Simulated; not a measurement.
C3H5FSi can be A, `C#CC(F)[SiH3]`, or B, `FC1C=C1[SiH3]`.

Computed with an electronic-structure code on PBE0-D4/def2-TZVP structures; ΔE is electronic, products minus reactants. CCSD(T)/CBS is the MP2 limit (def2-TZVPP, def2-QZVPP) plus CCSD(T) − MP2 in def2-TZVPP, frozen cores. Functionals use def2-TZVPP. B3LYP here is the variant with VWN-RPA as its local correlation; programs differ in this.

**Question.** Which isomer does CCSD(T)/CBS put lower? Give the gap. (Estimate.)

**Answer.** The program gave: A, by 0.8 kcal/mol.

**Question.** Give E(B) − E(A) in kcal/mol with PBE-D4, B2PLYP, HF/def2-TZVPP, B3LYP-D4, B3LYP, PBE0-D4, MP2/def2-TZVPP. (An estimate is asked.)

**Answer.** Computed: PBE-D4 -3.5, B2PLYP 1.4, HF/def2-TZVPP 2.3, B3LYP-D4 0.7, B3LYP 0.6, PBE0-D4 -4.6, MP2/def2-TZVPP 0.4. The order is the other way round with PBE-D4, PBE0-D4.

Largest T1 diagnostic: 0.013.

In def2-TZVPP, CCSD(T) changes the Hartree–Fock value by −1.1 kcal/mol (the triples alone add −0.1 kcal/mol) and MP2 changes it by −1.9 kcal/mol. From PBE to PBE0 (25 % exact exchange), in def2-TZVPP and without D4, E(B) − E(A) moves by −1.1 kcal/mol.

Wall-clock times of runs on species here (10 atoms): PBE-D4/def2-TZVPP single point (2 runs), 1.9 to 2.1 s each; PBE0-D4/def2-TZVP vibrational analysis, 1.9 min. They ran on 4 threads of Arm Neoverse V1 or Arm Neoverse V2. The hosts were shared, and the program was a development build.
